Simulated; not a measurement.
Species: No XXIX. Configuration: [Xe] 4f14 5d6.

All-electron calculation, scalar-relativistic Kohn-Sham, LB94 model potential, spin-polarised, spherical densities, finite nucleus; open shells are filled with parallel spins first (spin-orbit coupling, left out, can overturn this in heavy ions); Fermi nuclear charge, rms radius 5.9 fm (estimated from 0.836 A^(1/3) + 0.57 fm). Program: a radial shooting solver on a logarithmic mesh with Libxc functionals.

Energy parts (eV):
kinetic: 1222924.47
electron-nucleus: -2495261.77
Hartree: 301170.92
(The LB94 potential has no energy functional, so no total or exchange-correlation energy is given.)

Orbitals (lengths in bohr, moments of r in powers of bohr; <r^-3> diverges for s and p1/2; r(max) is where P^2 peaks):
| orbital | occ. | eigenvalue (eV) | <r^-3> | r(max) | <1/r> |
|---|---|---|---|---|---|
| 1s up | 1 | -151186.2 | - | 0.006625 | 150.0 |
| 1s down | 1 | -151186.3 | - | 0.006625 | 150.0 |
| 2s up | 1 | -30124.99 | - | 0.04079 | 35.44 |
| 2s down | 1 | -30124.57 | - | 0.04079 | 35.44 |
| 2p up | 3 | -24147.06 | 75150 | 0.03609 | 27.67 |
| 2p down | 3 | -24146.68 | 75160 | 0.03609 | 27.68 |
| 3s up | 1 | -8440.137 | - | 0.1165 | 12.90 |
| 3s down | 1 | -8439.493 | - | 0.1165 | 12.90 |
| 3p up | 3 | -6818.534 | 19020 | 0.1220 | 10.77 |
| 3p down | 3 | -6817.966 | 19020 | 0.1220 | 10.77 |
| 3d up | 5 | -5632.096 | 1899 | 0.1003 | 9.857 |
| 3d down | 5 | -5631.092 | 1899 | 0.1003 | 9.857 |
| 4s up | 1 | -2834.336 | - | 0.2578 | 5.673 |
| 4s down | 1 | -2833.110 | - | 0.2578 | 5.671 |
| 4p up | 3 | -2305.580 | 5311 | 0.2807 | 4.840 |
| 4p down | 3 | -2304.748 | 5302 | 0.2808 | 4.836 |
| 4d up | 5 | -1852.225 | 496.6 | 0.2827 | 4.376 |
| 4d down | 5 | -1851.569 | 495.8 | 0.2828 | 4.373 |
| 4f up | 7 | -1402.755 | 116.9 | 0.2396 | 4.055 |
| 4f down | 7 | -1402.234 | 116.8 | 0.2396 | 4.053 |
| 5s up | 1 | -1212.090 | - | 0.5132 | 2.753 |
| 5s down | 1 | -1211.700 | - | 0.5124 | 2.764 |
| 5p up | 3 | -1027.355 | 1609 | 0.5707 | 2.379 |
| 5p down | 3 | -1025.734 | 1627 | 0.5694 | 2.390 |
| 5d up | 5 | -854.6547 | 142.6 | 0.6182 | 2.114 |
| 5d down | 1 | -852.2587 | 144.5 | 0.6165 | 2.124 |

The highest occupied level is 5d down at -852.26 eV. Summed over all electrons, <r^2> = 9.129 bohr^2, which gives a Langevin (diamagnetic) susceptibility term of -7.23 x 10^-6 cm^3/mol. The electron density at the nucleus is 1.64e+07 e/bohr^3 (large components only). The spin density at the nucleus is -129.4 e/bohr^3 (1s 5.8, 2s -64.0, 3s 68.4, 4s 55.6, 5s -195.2).

Time and hardware: the run behind this took 0.53 s of wall time on one thread (processor not recorded).
